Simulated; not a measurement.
Tc4+, 39 electrons, occupied as [Ar] 3d10 4s2 4p5.75 4d3 5s0.25 (fractional occupations, a model configuration).

Method: Dirac Kohn-Sham, PBEsol, spin-unpolarised, spherical densities, point nucleus; open shells are shared between the two j in proportion to 2j + 1; computed with a radial shooting solver on a logarithmic mesh with Libxc functionals.

Energy parts (hartree):
| part | energy |
|---|---|
| total | -4280.08834 |
| kinetic | 4445.94162 |
| electron-nucleus | -10275.60090 |
| Hartree | 1674.23650 |
| exchange-correlation | -124.66555 |

Orbitals (lengths in bohr, moments of r in powers of bohr):
orbital	occ.	eigenvalue (hartree)	<r>
1s1/2	2	-767.8978	0.03429
2s1/2	2	-111.1201	0.1493
2p1/2	2	-102.6272	0.1271
2p3/2	4	-98.28555	0.1318
3s1/2	2	-20.84818	0.4153
3p1/2	2	-17.58531	0.4091
3p3/2	4	-16.85830	0.4197
3d3/2	4	-11.08291	0.3967
3d5/2	6	-10.94298	0.4002
4s1/2	2	-4.43622	1.041
4p1/2	1.91667	-3.46082	1.119
4p3/2	3.83333	-3.34513	1.146
4d3/2	1.2	-1.85966	1.419
4d5/2	1.8	-1.84499	1.429
5s1/2	0.25	-1.41445	2.420
5p1/2	0	-1.15440	2.715
5p3/2	0	-1.13272	2.763

The highest occupied level is 5s1/2 at -38.489 eV. The density falls to 0.001 e/bohr^3 at r = 3.21 bohr. Summed over all electrons, <r^2> = 23.32 bohr^2, which gives a Langevin (diamagnetic) susceptibility term of -18.5 x 10^-6 cm^3/mol.

The calculation behind this took 0.13 s of wall time on one thread (processor not recorded).
